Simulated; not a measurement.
The gradient vanishes at this geometry of GeH(CH3)3.

```xyz
14

Ge    -0.0351     0.0000     0.5224
H     -0.1539     0.0000     2.0755
C      1.8758     0.0000     0.0053
H      2.5225     0.0000     0.8917
H      2.1092    -0.8904    -0.5936
H      2.1092     0.8904    -0.5936
C     -0.9249     1.6116    -0.1835
H     -0.8564     1.6288    -1.2800
H     -1.9856     1.6258     0.1000
H     -0.4470     2.5190     0.2094
C     -0.9249    -1.6116    -0.1835
H     -0.8564    -1.6288    -1.2800
H     -0.4470    -2.5190     0.2094
H     -1.9856    -1.6258     0.1000
```
Charge 0, spin multiplicity 1.

### Question
Is this stationary point a minimum or a saddle point for PBE-D3(BJ)/def2-TZVP, restricted? Give the evidence from the Hessian.

### Answer
First-order saddle, 124i cm⁻¹. Modes (cm⁻¹): 124i, 127, 133, 167, 174, 182, 554, 576, 583, 596, 618, 697, 805, 807, 815, 825, 828, 1212, 1214, 1223, 1408, 1411, 1415, 1417, 1418, 1421, 2036, 2981, 2981, 2986, 3065, 3065, 3068, 3070, 3070, 3075. The lowest imaginary mode moves mainly H4, H5, H6. Stepping along it and relaxing lowers the energy by 0.91 kcal/mol: the bonds are kept, in a shape that is tetrahedral (that point against this one: another conformation, C–Ge–C–H torsions 59/60° against 1/59°), and the point group is then C3v (minimum). The finite-difference Hessian keeps the D3 coordination weights fixed.
